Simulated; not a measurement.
Basis-set extrapolation for C$_{3}$HF$_{9}$O$_{3}$Si (`FC(F)(F)O[SiH](OC(F)(F)F)OC(F)(F)F`) (PBE0-D4/def2-TZVP geometry, frozen core). Multiplicity 1, RHF reference.

```tsv
	def2-TZVPP	def2-QZVPP
HF	-1523.443989	-1523.507617
MP2 correlation	-3.472582	-3.787367
CCSD(T) correlation	-3.598980	not run
```

Energies in hartree. Use E(X) = E(∞) + A·exp(−7.88·√X) for Hartree–Fock and E(X) = E(∞) + B·X^(−2.97) for correlation, with X = 3 and 4, and add CCSD(T) minus MP2 of the smaller set to the MP2 limit.

Question: What is the CCSD(T) energy at the basis-set limit?

Answer: HF limit: -1523.507617 + (-0.063628) × 0.13774 = -1523.51638. MP2 limit: -3.787367 + (-0.314785) × 0.74074 = -4.02054. Higher-order term: -3.598980 − (-3.472582) = -0.12640. Total: -1527.66332 hartree, 16.88 eV below CCSD(T)/def2-TZVPP.

Wall times of runs on this molecule (17 atoms): PBE0-D4/def2-TZVPP single point, 2.1 s; CCSD(T)/def2-TZVPP single point, 95 s. They ran on one NVIDIA H100 GPU, with 10 threads of AMD EPYC 7R13. The hosts were shared, and the program was a development build.
